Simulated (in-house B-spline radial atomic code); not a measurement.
A radial electron density 4πr²n(r) was computed for an atom or ion in its tabulated ground configuration with an all-electron radial atomic-structure program (B-spline basis); method: Dirac-Hartree-Fock, average of configuration. Columns: r (bohr), 4πr²n(r) (electrons per bohr), bar.

```
0.000455    3.881 #
0.000561    5.362 ##
 0.00069     7.34 ##
 0.00085    10.01 ###
 0.00105    13.62 ####
 0.00129    18.24 #####
 0.00159     24.3 #######
 0.00195    31.78 #########
 0.00241     41.4 ############
 0.00296     52.6 ###############
 0.00365    65.73 ###################
 0.00449    79.86 #######################
 0.00553    94.16 ###########################
 0.00681      107 ###############################
 0.00839    116.3 ##################################
  0.0103    120.4 ###################################
  0.0127    118.8 ##################################
  0.0157    112.8 #################################
  0.0193    107.2 ###############################
  0.0238    107.7 ###############################
  0.0292    118.1 ##################################
   0.036    136.3 #######################################
  0.0444    151.6 ############################################
  0.0546      152 ############################################
  0.0672    136.9 ########################################
  0.0828    122.6 ###################################
   0.102      127 #####################################
   0.126    142.8 #########################################
   0.155    139.6 ########################################
    0.19    109.7 ################################
   0.234    83.58 ########################
   0.289    87.83 #########################
   0.355    97.76 ############################
   0.438    81.99 ########################
   0.539    51.36 ###############
   0.664    31.67 #########
   0.817    25.71 #######
    1.01    21.29 ######
    1.24    14.09 ####
    1.53    6.894 ##
    1.88    2.522 #
    2.31   0.6488 
    2.85   0.1027 
    3.51 0.009155 
    4.32 0.0003921
```

Problem. Which atom or ion is it?
A. Pb5+
B. At6+
C. Pb6+
D. Pb4+

Solution. A. The area under the curve, ∫4πr²n dr = ∫r·4πr²n d(ln r) on this logarithmic grid, is 77 electrons, which only this option has. The configuration is [Xe] 4f14 5d9.

Cost: a run of the calculation behind this took 1.6 s of wall time on one thread (processor not recorded).
